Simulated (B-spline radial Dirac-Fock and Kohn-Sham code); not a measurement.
**Magnetic form factor of the 5f shell of Es¹⁴⁺**

System: Es¹⁴⁺ in the configuration [Xe] 4f14 5d10 5f4 6s2 6p1.

The computed values come from a radial B-spline solver: configuration-average Dirac-Fock orbitals. ⟨j_K⟩ is the integral of the 5f radial density with the spherical Bessel function j_K(4πsr), s = sin θ/λ.

```csv
s (Å⁻¹),⟨j0⟩,⟨j2⟩,⟨j4⟩,⟨j6⟩
0,1.0000,0.0000,0.0000,0.0000
0.05,0.9840,0.0064,0.0000,0.0000
0.1,0.9375,0.0247,0.0002,0.0000
0.15,0.8643,0.0527,0.0011,0.0000
0.2,0.7706,0.0871,0.0033,0.0001
0.25,0.6635,0.1241,0.0075,0.0003
0.3,0.5505,0.1596,0.0140,0.0007
0.35,0.4387,0.1905,0.0231,0.0017
0.4,0.3339,0.2141,0.0346,0.0032
0.45,0.2405,0.2290,0.0479,0.0057
0.5,0.1611,0.2348,0.0622,0.0091
0.6,0.0480,0.2216,0.0902,0.0191
0.7,-0.0101,0.1849,0.1119,0.0325
0.8,-0.0281,0.1379,0.1232,0.0473
0.9,-0.0225,0.0917,0.1233,0.0610
1,-0.0067,0.0532,0.1141,0.0715
1.1,0.0106,0.0249,0.0987,0.0777
1.2,0.0248,0.0067,0.0804,0.0792
1.4,0.0386,-0.0063,0.0448,0.0711
1.6,0.0367,-0.0023,0.0187,0.0545
```

Radial moments of the shell: ⟨r²⟩ = 0.8737, ⟨r⁴⟩ = 1.167, ⟨r⁶⟩ = 2.202 in powers of bohr.
